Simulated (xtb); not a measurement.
xtb input (GFN2-xTB):

```bash
xtb mol.xyz --gfn 2 --ohess tight --chrg 1 --uhf 0
```
mol.xyz:
```
3

Ga     0.76146988     0.00766356    -0.10041274
Cl    -0.49568556     1.35190067    -1.24841980
Cl    -0.24802999    -1.35540184     1.26111180
```

Output:

```
           -------------------------------------------------
          |                Calculation Setup                |
           -------------------------------------------------

           -------------------------------------------------
          |                 G F N 2 - x T B                 |
           -------------------------------------------------

        Reference                      10.1021/acs.jctc.8b01176
      * Hamiltonian:
        H0-scaling (s, p, d)           1.850000    2.230000    2.230000
        zeta-weighting                 0.500000
      * Dispersion:
        s8                             2.700000
        a1                             0.520000
        a2                             5.000000
        s9                             5.000000
      * Repulsion:
        kExp                           1.500000    1.000000
        rExp                           1.000000
      * Coulomb:
        alpha                          2.000000
        third order                    shell-resolved
        anisotropic                    true
        a3                             3.000000
        a5                             4.000000
        cn-shift                       1.200000
        cn-exp                         4.000000
        max-rad                        5.000000

          ...................................................
          :                      SETUP                      :
          :.................................................:
          :  # basis functions                  30          :
          :  # atomic orbitals                  27          :
          :  # shells                            9          :
          :  # electrons                        16          :
          :  max. iterations                   250          :
          :  Hamiltonian                  GFN2-xTB          :
          :  restarted?                      false          :
          :  GBSA solvation                  false          :
          :  PC potential                    false          :
          :  electronic temp.          300.0000000     K    :
          :  accuracy                    1.0000000          :
          :  -> integral cutoff          0.2500000E+02      :
          :  -> integral neglect         0.1000000E-07      :
          :  -> SCF convergence          0.1000000E-05 Eh   :
          :  -> wf. convergence          0.1000000E-03 e    :
          :  Broyden damping             0.4000000          :
          :  net charge                          1          :
          :  unpaired electrons                  0          :
          ...................................................

 iter      E             dE          RMSdq      gap      omega  full diag
   1     -9.8929180 -0.989292E+01  0.228E+01    1.36       0.0  T
   2     -9.9071778 -0.142599E-01  0.128E+01    1.68       1.0  T
   3     -9.9048250  0.235276E-02  0.360E+00    1.36       1.0  T
   4     -9.9092023 -0.437722E-02  0.745E-01    1.51       1.0  T
   5     -9.9091970  0.526840E-05  0.610E-01    1.53       1.0  T
   6     -9.9093038 -0.106807E-03  0.339E-01    1.54       1.0  T
[...]
   full:        0.011       0.003      -0.055       0.143
molecular quadrupole (traceless):
                xx          xy          yy          xz          yz          zz
 q only:       -4.767      -0.712       2.927       0.659      -7.193       1.839
  q+dip:       -7.116      -1.063       4.371       0.984     -10.739       2.745
   full:       -4.273      -0.638       2.624       0.591      -6.448       1.649

           -------------------------------------------------
          |                Geometry Summary                 |
           -------------------------------------------------

      molecular mass/u    :      140.6289412
   center of mass at/Å    :        0.0059206       0.0013874      -0.0292405
  moments of inertia/u·Å² :        0.8720583E-08   0.3038809E+03   0.3038809E+03
rotational constants/cm⁻¹ :        0.1933085E+10   0.5547447E-01   0.5547447E-01

 * 2 selected distances

     #   Z          #   Z                                           value/Å
     1  31 Ga       2  17 Cl                                      2.0701920 (max)
     1  31 Ga       3  17 Cl                                      2.0701917 (min)

 * 1 distinct bonds (by element types)

   Z      Z             #   av. dist./Å        max./Å        min./Å
  17 Cl  31 Ga          2     2.0701918     2.0701920     2.0701917

           -------------------------------------------------
          |               Frequency Printout                |
           -------------------------------------------------
 vibrational frequencies (cm⁻¹)
eigval :        0.00     0.00     0.00     0.00     0.00    98.19
eigval :       98.19   314.12   450.38
 reduced masses (amu)
   1: 35.45   2: 35.45   3: 52.42   4: 52.44   5: 52.44   6: 52.74   7: 52.76   8: 35.45
   9: 52.73
 IR intensities (km·mol⁻¹)
   1:  0.00   2:  0.00   3:  6.86   4:  6.81   5:  6.74   6:  0.37   7:  0.34   8:  0.00
   9:  6.77
 Raman intensities (Ä⁴*amu⁻¹)
   1:  0.00   2:  0.00   3:  0.00   4:  0.00   5:  0.00   6:  0.00   7:  0.00   8:  0.00
   9:  0.00
 output can be read by thermo (or use thermo option).
 writing <g98.out> molden fake output.
 recommended (thermochemical) frequency scaling factor: 1.0
           -------------------------------------------------
          |             Thermodynamic Functions             |
           -------------------------------------------------

din symmetry found (for desy threshold:  0.10E+00) used in thermo

          ...................................................
          :                      SETUP                      :
          :.................................................:
          :  # frequencies                           4      :
          :  # imaginary freq.                       0      :
          :  linear?                              true      :
          :  only rotor calc.                    false      :
          :  symmetry                              din      :
          :  rotational number                       2      :
          :  scaling factor                  1.0000000      :
          :  rotor cutoff                   50.0000000 cm⁻¹ :
          :  imag. cutoff                  -20.0000000 cm⁻¹ :
          :.................................................:

    mode    ω/cm⁻¹     T·S(HO)/kcal·mol⁻¹    T·S(FR)/kcal·mol⁻¹   T·S(vib)
   ------------------------------------------------------------------------
Note: The following floating-point exceptions are signalling: IEEE_DENORMAL
normal termination of xtb
       1     98.19    -1.04053 ( 93.70%)    -0.85638 (  6.30%)    -1.02893
       2     98.19    -1.04053 ( 93.70%)    -0.85637 (  6.30%)    -1.02892
   ------------------------------------------------------------------------

   temp. (K)  partition function   enthalpy   heat capacity  entropy
                                   cal/mol     cal/K/mol   cal/K/mol   J/K/mol
 298.15  VIB   10.2                 1344.461      6.787      9.038
         ROT  0.187E+04              592.502      1.987     16.956
         INT  0.190E+05             1936.963      8.774     25.994
         TR   0.161E+28             1481.254      4.968     40.716
         TOT                        3418.2169    13.7422    66.7099   279.1144

       T/K    H(0)-H(T)+PV         H(T)/Eh          T*S/Eh         G(T)/Eh
   ------------------------------------------------------------------------
    298.15    0.544728E-02    0.763631E-02    0.316960E-01   -0.240597E-01
   ------------------------------------------------------------------------

         :::::::::::::::::::::::::::::::::::::::::::::::::::::
         ::                  THERMODYNAMIC                  ::
         :::::::::::::::::::::::::::::::::::::::::::::::::::::
         :: total free energy          -9.960131587524 Eh   ::
         ::.................................................::
         :: total energy               -9.936071856789 Eh   ::
         :: zero point energy           0.002189035265 Eh   ::
         :: G(RRHO) w/o ZPVE           -0.026248766000 Eh   ::
         :: G(RRHO) contrib.           -0.024059730735 Eh   ::
         :::::::::::::::::::::::::::::::::::::::::::::::::::::

optimized geometry written to: xtbopt.xyz

           -------------------------------------------------
          | TOTAL ENERGY               -9.936071856789 Eh   |
          | TOTAL ENTHALPY             -9.928435546183 Eh   |
          | TOTAL FREE ENERGY          -9.960131587524 Eh   |
          | GRADIENT NORM               0.000000596831 Eh/α |
          | HOMO-LUMO GAP               3.131689583021 eV   |
           -------------------------------------------------

------------------------------------------------------------------------
------------------------------------------------------------------------
 total:
 SCF:
 ANC optimizer:
 analytical hessian:
```
